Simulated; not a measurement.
Ionisation ladder of hafnium, from Hf I to Hf IV. Each ion is in the ground configuration listed by NIST, and IE = E(next ion) - E(this ion). Calculated with a radial shooting solver on a logarithmic mesh with Libxc functionals: Dirac Kohn-Sham, PBE, spin-unpolarised, spherical densities, finite nucleus; open shells fill j = l - 1/2 first; Fermi nuclear charge, rms radius 5.347 fm.

| species | configuration | E (hartree) | IE, Delta-SCF (eV) | -e(HOMO) (eV) | HOMO | IE, NIST (eV) | kind | error (eV) |
|---|---|---|---|---|---|---|---|---|
| Hf I | [Xe] 4f14 5d2 6s2 | -15095.6307 | 6.697 | 2.821 | 5d3/2 | 6.825 | exp. | -0.129 |
| Hf II | [Xe] 4f14 5d1 6s2 | -15095.3846 | 15.302 | 10.941 | 5d3/2 | 14.61 | theory | +0.692 |
| Hf III | [Xe] 4f14 5d2 | -15094.8223 | 22.057 | 16.901 | 5d3/2 | 22.55 | theory | -0.493 |
| Hf IV | [Xe] 4f14 5d1 | -15094.0117 | 33.246 | 27.448 | 5d3/2 | 33.37 | semi-emp. | -0.124 |

Reference values: NIST Atomic Spectra Database (exp. = measured, semi-emp. = semi-empirical, theory = theoretical value adopted there). The ionisation energy per charge of the ion left behind rises most, in proportion, at Hf II ([Xe] 4f14 5d1 6s2), from 6.697 to 7.651 eV. Spin polarisation and multiplet splitting are left out, so open shells lie too high by an amount that depends on their filling.

Beside tabulated values, note that spin-unpolarised runs miss the spin-polarisation part of the exchange energy of open shells.

Run times: 5 timed runs behind this took 0.16 to 3.6 s of wall time each (median 0.19 s), on one thread (processor not recorded).
